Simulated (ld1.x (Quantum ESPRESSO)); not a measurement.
**Configuration tests for Pa (Z = 91) (TM semilocal)**

Pa, norm-conserving Troullier–Martins (semilocal form), made with ld1.x (Quantum ESPRESSO) 7.5 (PBE, scalar-relativistic). Core [Xe] 4f14 5d10 6s2, reference 5f1.5 6p6 6d1.5 7s2 7p0. Waves: 7s (bound): rc 3.05 bohr; 6p (bound): rc 1.75 bohr; 5f (bound): rc 1.20 bohr; 6d (bound): rc 4.20 bohr. Local part: the d channel. Core correction: none.

Energies are relative to the spin-unpolarised reference configuration 5f1.5 6p6 6d1.5 7s2 7p0; without spin polarisation the order of configurations can differ from experiment.

Task: Give the all-electron excitation energy and the error of the potential for: 5f2 6p6 6d1 7s2 7p0; 5f2 6p6 6d1 7s1 7p0; 5f2 6p6 6d1 7s0 7p0; 5f1 6p6 6d1 7s2 7p0; 5f1 6p6 6d2 7s1 7p0; 5f3 6p6 6d1 7s0 7p0; 5f2 6p6 6d1.5 7s1.5 7p0.

Result:

```tsv
valence configuration	charge	ΔE all-electron (eV)	error AE − PS (meV)
5f2 6p6 6d1 7s2 7p0	0	-0.254	-35
5f2 6p6 6d1 7s1 7p0	+1	6.335	-69
5f2 6p6 6d1 7s0 7p0	+2	18.160	-116
5f1 6p6 6d1 7s2 7p0	+1	7.062	+40
5f1 6p6 6d2 7s1 7p0	+1	7.795	+50
5f3 6p6 6d1 7s0 7p0	+1	8.421	-347
5f2 6p6 6d1.5 7s1.5 7p0	0	0.661	-51
```

Levels in the configuration 5f2 6p6 6d1 7s0 7p0:

| level | all-electron (eV) | pseudo (eV) |
| --- | --- | --- |
| 5f | -15.075 | -14.874 |
| 6p | -35.196 | -35.083 |
| 6d | -13.998 | -13.973 |

Time and hardware: the calculation behind this took 2 s (wall time) on one thread (processor not recorded).
